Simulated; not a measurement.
Pa, configuration [Rn] 5f2 6d1 7s2. Calculated with a radial shooting solver on a logarithmic mesh with Libxc functionals: Dirac Kohn-Sham, PBE, spin-unpolarised, spherical densities, finite nucleus; open shells are shared between the two j in proportion to 2j + 1; Fermi nuclear charge, rms radius 5.6995 fm.

Radial electron density D(r) = 4 pi r^2 rho(r):

| r (bohr) | D(r) (e/bohr) |
|---|---|
| 0.002498 | 65.10 |
| 0.002955 | 77.04 |
| 0.003468 | 89.17 |
| 0.004102 | 102.2 |
| 0.004853 | 114.7 |
| 0.00574 | 125.8 |
| 0.006791 | 134.4 |
| 0.008033 | 139.4 |
| 0.009502 | 140.2 |
| 0.01124 | 137.0 |
| 0.0133 | 131.2 |
| 0.01573 | 125.5 |
| 0.01861 | 123.1 |
| 0.02201 | 127.3 |
| 0.02604 | 138.9 |
| 0.0308 | 155.2 |
| 0.03644 | 170.0 |
| 0.0431 | 175.7 |
| 0.05099 | 168.8 |
| 0.06031 | 153.8 |
| 0.07135 | 142.3 |
| 0.0844 | 145.0 |
| 0.09984 | 159.8 |
| 0.1172 | 170.0 |
| 0.1386 | 160.2 |
| 0.1639 | 131.7 |
| 0.1939 | 107.3 |
| 0.2294 | 106.0 |
| 0.2714 | 118.7 |
| 0.321 | 119.0 |
| 0.3798 | 95.95 |
| 0.4492 | 65.08 |
| 0.5314 | 45.51 |
| 0.6286 | 38.90 |
| 0.7436 | 34.85 |
| 0.8797 | 27.47 |
| 1.041 | 19.23 |
| 1.231 | 13.55 |
| 1.456 | 10.31 |
| 1.723 | 7.792 |
| 2.038 | 5.321 |
| 2.41 | 3.284 |
| 2.851 | 2.007 |
| 3.373 | 1.336 |
| 3.958 | 0.9517 |
| 4.682 | 0.6207 |
| 5.539 | 0.3408 |
| 6.552 | 0.1509 |
| 7.751 | 0.05279 |
| 9.169 | 0.01409 |
| 10.85 | 0.002758 |
| 12.83 | 0.0003882 |

D(r) has 4 maxima, at r = 0.00898, 0.0428, 0.119, 0.296 bohr, and minima at 0.0183, 0.0755, 0.212 bohr, inside which lie 2.06, 10.91, 30.10 electrons.

Run time: the run behind this needed 0.31 s on one thread (processor not recorded).
